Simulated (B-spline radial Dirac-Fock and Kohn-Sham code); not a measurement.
Neutral oganesson: differential elastic cross section for electrons at 100 eV

Calculated with an atomic code on a B-spline grid, using relativistic (Dirac) partial waves in the static field of the Dirac-Fock atom with Furness-McCarthy exchange, without polarisation or absorption potentials. Below a few hundred eV the neglected polarisation potential matters, most of all at small angles.

```tsv
θ (°)	dσ/dΩ (Å²/sr)	Sherman function
0	14.0	0.000
1	13.9	-0.002
2	13.7	-0.004
3	13.3	-0.007
5	12.1	-0.011
7	10.7	-0.016
10	8.29	-0.022
15	5.19	-0.022
20	3.76	0.009
25	3.25	0.059
30	2.76	0.111
40	1.13	0.270
50	0.105	0.880
60	0.186	-0.567
70	0.345	-0.456
80	0.184	-0.476
90	0.0393	0.040
100	0.0437	0.734
110	0.114	0.008
120	0.245	-0.153
130	0.317	-0.122
140	0.145	-0.095
150	0.0125	-0.338
160	0.512	-0.035
170	1.54	-0.014
180	2.09	0.000
```

Q: What integrated cross sections go with this distribution?

A: The total elastic cross section is 7.70 Å², the first transport cross section 3.27 Å² and the second, weighted with (3/2) sin²θ, 3.31 Å². The mean deflection is ⟨1 − cos θ⟩ = 0.425, and 17 % of the collisions scatter beyond 90°.

On this grid of angles the cross section has minima near 50°, 90°, 150°, from interference among the few low partial waves with large phase shifts.
